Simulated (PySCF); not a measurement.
Assignment exercise: C8H11N

Geometry:
| atom | x (Å) | y (Å) | z (Å) |
| --- | --- | --- | --- |
| C1 | 2.620 | 0.509 | -0.153 |
| C2 | 1.350 | 0.868 | -0.926 |
| C3 | 0.126 | 0.137 | -0.441 |
| C4 | -0.326 | -1.013 | -1.090 |
| C5 | -1.443 | -1.721 | -0.652 |
| C6 | -2.130 | -1.263 | 0.471 |
| C7 | -1.701 | -0.122 | 1.140 |
| C8 | -0.573 | 0.590 | 0.701 |
| N9 | -0.191 | 1.754 | 1.348 |
| H10 | 2.838 | -0.566 | -0.245 |
| H11 | 3.491 | 1.068 | -0.527 |
| H12 | 2.521 | 0.722 | 0.923 |
| H13 | 1.502 | 0.642 | -1.993 |
| H14 | 1.174 | 1.957 | -0.874 |
| H15 | 0.220 | -1.357 | -1.974 |
| H16 | -1.775 | -2.616 | -1.183 |
| H17 | -3.011 | -1.798 | 0.834 |
| H18 | -2.244 | 0.233 | 2.020 |
| H19 | -0.568 | 1.883 | 2.277 |
| H20 | 0.784 | 2.013 | 1.282 |

PySCF calculation with geometry: PBE0-D3(BJ)/def2-SVP and σ from GIAO-CAM-B3LYP/pcSseg-1; gas phase, one conformer, non-relativistic Hamiltonian, rapidly exchanging positions averaged.

Referencing at the same level of theory: ¹³C (σ = 182.45 ppm) and ¹H (σ = 31.33 ppm) against TMS.

**Question.** Assign these signals to the numbered atoms. ¹³C{¹H} NMR (computed): δ 154.4, 139.6, 137.4, 133.7, 125.6, 120.6, 27.7, 16.2.

**Answer.** 
154.4 → C8, aromatic carbon bearing nitrogen: σ withdrawal by the attached heteroatom moves it downfield of the ring CH carbons
139.6 → C4, aromatic CH: the aromatic region
137.4 → C6, aromatic CH
133.7 → C3, substituted aromatic carbon
125.6 → C5, aromatic CH
120.6 → C7, aromatic CH: π donation from the O or N substituent raises the electron density at positions ortho and para to it
27.7 → C2, sp3 CH2 on an aromatic ring: a saturated carbon with 2 carbon neighbours and no heteroatom attached
16.2 → C1, methyl carbon: a saturated carbon with 1 carbon neighbour and no heteroatom attached

**Question.** Assign these signals to the numbered atoms. ¹H NMR (400 MHz, computed): δ 7.11 (m, 1H), 7.09 (d, 1H), 6.72 (m, 1H), 6.54 (d, 1H), 3.06 (br s, 2H), 2.38 (q, 2H), 1.05 (t, 3H).

**Answer.** 
7.11 → H17, hydrogen on an aromatic CH: the ring current deshields protons in the ring plane
7.09 → H15, hydrogen on an aromatic CH
6.72 → H16, hydrogen on an aromatic CH
6.54 → H18, hydrogen on an aromatic CH
3.06 → H19/H20, hydrogen on an aniline-type nitrogen: exchangeable; this is the value without hydrogen bonding to other molecules
2.38 → H13/H14, hydrogen on an sp3 CH2 on an aromatic ring: benzylic-type position, deshielded by the ring
1.05 → H10/H11/H12, hydrogen on a methyl carbon

H17 and H15 lie closer than the usual error of such a calculation, so a measured spectrum could show them in the other order.

Exchangeable OH/NH protons stand at their gas-phase positions; hydrogen bonding in a real sample shifts them, mostly to higher δ. Shifts are as computed, not scaled to solution data. Of 1211 compounds with measured shifts, 218 miss one by over three times the rms of a fit or turn the order of signals round; such compounds aren't used in these exercises. No couplings were computed; multiplicities are counted from neighbouring protons, with m where these are inequivalent, close in shift, in a saturated or five-membered ring or joined by F or P, and br s for small geminal =CH2 splittings.

Timing: the CAM-B3LYP/pcSseg-1 NMR shielding run behind this (20 atoms in its input) took 70 s of wall time on one thread (processor not recorded).
